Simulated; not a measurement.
C2H10BNSi, SMILES `CB(N)C[SiH3]`. Total charge 0; spin multiplicity 1.

Cartesian coordinates in Å:
```
C -0.2936 0.4009 1.8508
B 0.4987 -0.1191 0.5917
N 1.2168 -1.3177 0.6659
C 0.4640 0.6772 -0.7678
Si -0.9668 0.1170 -1.8395
H -0.3003 -0.2952 2.6937
H -1.3335 0.6304 1.5961
H 0.1416 1.3430 2.2033
H 1.7414 -1.7001 -0.1022
H 1.2453 -1.8852 1.4953
H 0.3329 1.7507 -0.5980
H 1.3758 0.5425 -1.3604
H -2.2558 0.2092 -1.0994
H -1.0869 0.9461 -3.0712
H -0.7795 -1.2998 -2.2584
```

List the harmonic frequencies (cm⁻¹, unscaled) at PBE0-D4/def2-TZVP. (An estimate is asked.)

The program gave: 48, 114, 123, 137, 305, 356, 453, 515, 543, 581, 598, 741, 757, 796, 874, 885, 911, 934, 949, 954, 1021, 1070, 1233, 1330, 1381, 1421, 1458, 1475, 1641, 2207, 2211, 2212, 3033, 3048, 3097, 3104, 3116, 3617, 3714.

Is this a minimum?

Yes, all 39 modes are real.

Give the ideal-gas thermochemistry at 298.15 K and 1 bar (rigid rotor, harmonic oscillator; point group C1, symmetry number 1).

Zero-point energy 316.8 kJ/mol; H(298) − E = 340.8 kJ/mol; entropy 366.5 J/(mol·K), of which translation 164.6, rotation 113.1, vibration 88.8; G(298) − E = 231.5 kJ/mol. Modes under 100 cm⁻¹ are hindered rotations or soft bends, so the harmonic entropy is rough.

Wall times of runs on this molecule (15 atoms): PBE0-D4/def2-TZVP relaxation, 29 s; PBE0-D4/def2-TZVP vibrational analysis, 4.4 min. They ran on 4 threads of Intel Xeon Platinum 8488C (where recorded). Some hosts were shared, so the times are rough. The program was a development build.
